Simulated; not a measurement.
Basis-set extrapolation for `OC1COB1F` (PBE0-D4/def2-TZVP geometry, frozen core, the Gaussian-basis code of the program). Multiplicity 1, RHF reference.

|  | def2-TZVPP | def2-QZVPP |
| --- | --- | --- |
| HF | -352.133590 | -352.149692 |
| MP2 correlation | -1.138805 | -1.228742 |
| CCSD(T) correlation | -1.203892 | not run |

Energies in hartree. Use E(X) = E(∞) + A·exp(−7.88·√X) for Hartree–Fock and E(X) = E(∞) + B·X^(−2.97) for correlation, with X = 3 and 4, and add CCSD(T) minus MP2 of the smaller set to the MP2 limit.

Problem. What is the CCSD(T) energy at the basis-set limit?

Solution. HF limit: -352.149692 + (-0.016102) × 0.13774 = -352.15191. MP2 limit: -1.228742 + (-0.089937) × 0.74074 = -1.29536. Higher-order term: -1.203892 − (-1.138805) = -0.06509. Total: -353.51236 hartree, 459.1 kJ/mol below CCSD(T)/def2-TZVPP.

Wall-clock times of runs on this molecule (10 atoms): PBE0-D4/def2-TZVPP single point, 1.6 s; CCSD(T)/def2-TZVPP single point, 43 s. They ran on 4 threads of Intel Xeon 6975P-C. The hosts were shared, so the times are rough. The program was a development build.
